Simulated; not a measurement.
Values are calculated unless marked as measured or tabulated.
Species: Ru4+. Configuration: [Kr] 4d3 5p1 (not the ground configuration).

Code: a radial shooting solver on a logarithmic mesh with Libxc functionals. Model: scalar-relativistic Kohn-Sham, PBE, spin-polarised, spherical densities, finite nucleus; open shells are filled with parallel spins first (spin-orbit coupling, left out, can overturn this in heavy ions); Fermi nuclear charge, rms radius 4.4809 fm.

Energy parts (eV):
total: -123166.703
kinetic: 127371.188
electron-nucleus: -294790.912
Hartree: 47830.582
exchange-correlation: -3577.561

Orbitals (lengths in bohr, moments of r in powers of bohr; <r^-3> diverges for s and p1/2):
| orbital | occ. | eigenvalue (eV) | <r> | <r^-3> | <1/r> | <r^4> |
|---|---|---|---|---|---|---|
| 1s up | 1 | -21996.37 | 0.03344 | - | 45.87 | 5.910e-06 |
| 1s down | 1 | -21996.34 | 0.03344 | - | 45.87 | 5.909e-06 |
| 2s up | 1 | -3214.826 | 0.1457 | - | 10.37 | 0.001076 |
| 2s down | 1 | -3214.235 | 0.1457 | - | 10.37 | 0.001076 |
| 2p up | 3 | -2885.500 | 0.1270 | 2999 | 10.05 | 0.0007708 |
| 2p down | 3 | -2885.038 | 0.1270 | 3000 | 10.06 | 0.0007706 |
| 3s up | 1 | -615.2903 | 0.4025 | - | 3.597 | 0.05304 |
| 3s down | 1 | -614.9635 | 0.4025 | - | 3.596 | 0.05294 |
| 3p up | 3 | -507.1077 | 0.4028 | 515.5 | 3.425 | 0.05770 |
| 3p down | 3 | -506.7331 | 0.4027 | 515.2 | 3.424 | 0.05754 |
| 3d up | 5 | -333.2147 | 0.3837 | 69.51 | 3.197 | 0.05928 |
| 3d down | 5 | -332.6475 | 0.3836 | 69.49 | 3.197 | 0.05896 |
| 4s up | 1 | -134.5139 | 0.9982 | - | 1.371 | 1.866 |
| 4s down | 1 | -131.6201 | 0.9943 | - | 1.379 | 1.843 |
| 4p up | 3 | -103.5955 | 1.084 | 84.86 | 1.242 | 2.719 |
| 4p down | 3 | -100.5311 | 1.081 | 86.09 | 1.249 | 2.695 |
| 4d up | 3 | -58.2686 | 1.329 | 7.965 | 0.9869 | 6.962 |
| 4d down | 0 | -55.0454 | 1.330 | 8.044 | 0.9892 | 7.036 |
| 5p up | 1 | -34.7228 | 2.591 | 16.24 | 0.5059 | 79.86 |

The highest occupied level is 5p up at -34.723 eV. The configuration is held as typed, so some empty levels lie below it. The spin density at the nucleus is -3.290 e/bohr^3 (1s -0.147, 2s -1.057, 3s 0.504, 4s -2.590). The density falls to 0.001 e/bohr^3 at r = 3.71 bohr. The electron density at the nucleus is 1.125e+05 e/bohr^3 (large components only).

Cost: the calculation behind this took 0.24 s (wall time) on one thread (processor not recorded).
